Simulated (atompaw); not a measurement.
## Before and after: PAW (atompaw) potential for nobelium (No)

| Item | Value |
| --- | --- |
| Element | No |
| Generator | atompaw 4.2.0.5 |
| Type | PAW |
| Functional | PBE |
| Relativity | scalar-relativistic |
| Frozen core | [Xe] 4f14 5d10 |
| Valence charge | 24 |
| Reference configuration | 5f14 6s2 6p6 7s2 7p0 |
| Partial waves | 6s (bound): rc 2.25 bohr; 7s (bound): rc 3.00 bohr; 6p (bound): rc 2.05 bohr; 7p (bound, empty): rc 3.00 bohr; 6d channel at 0.05 Ry: rc 3.00 bohr; 5f (bound): rc 1.15 bohr; 5f channel at 1.2 Ry: rc 1.15 bohr |
| Local potential | troulliermartins scheme with l = 4 at 1 Ry, radius 2.70 bohr |
| Core correction | smooth core density matched at 2.95 bohr |
| Augmentation charge | sinc compensation charge, radius 2.55 bohr; PAW radius 3.00 bohr; waves and projectors: custom polynom vanderbiltortho |

All-electron outer shells of the reference configuration (PBE, scalar-relativistic, ld1.x):

```
shell  level (eV)  outermost node (bohr)  outermost maximum (bohr)
   5d     -146.50                   0.36                      0.65
   6s      -64.01                   0.64                      1.09
   6p      -25.60                   0.73                      1.35
   5f       -5.78                   0.36                      0.79
   7s       -4.13                   1.45                      3.12
   7p       -0.79                   1.95                      5.08
```

Change: local potential troulliermartins scheme with l = 4 at 1 Ry, radius 2.76 bohr.

Cutoffs: the cutoffs (Ry, on a coarse ladder) from which the occupation-weighted sum of valence levels, in a spherical-Bessel basis at the reference potential, stays within 10 and 1 mRy of its value at 400 Ry; they do not see the model core or the augmentation charge, which bear on the density cutoff.

Q: What does the change do?

A: The potential gets neither clearly harder nor softer (160 Ry and 260 Ry → 160 Ry and 260 Ry); the range in which the p phases agree widens (upper end 1.0 → 3.2); neither file shows a bound ghost.

```tsv
quantity	base	changed
cutoff, loose	160 Ry	160 Ry
cutoff, tight	260 Ry	260 Ry
bound ghosts	none	none
s: phases at 3.00 bohr within 0.05 rad from the reference energy up to (Ry; the scan ends near 5)	2.0	1.6
p: phases at 3.00 bohr within 0.05 rad from the reference energy up to (Ry; the scan ends near 5)	1.0	3.2
d: phases at 3.00 bohr within 0.05 rad from the reference energy up to (Ry; the scan ends near 5)	0.5	0.5
f: phases at 3.00 bohr within 0.05 rad from the reference energy up to (Ry; the scan ends near 5)	to the end of the scan	to the end of the scan
lowest overlap eigenvalue by channel	s 0.44, p 0.53, d 1.00, f 0.98	s 0.45, p 0.52, d 1.00, f 0.97
```

 The cutoffs see the waves, projectors and local potential, not the compensation charge or the core.

Run times: two timed runs behind this took 18 s of wall time each, on one thread (processor not recorded).
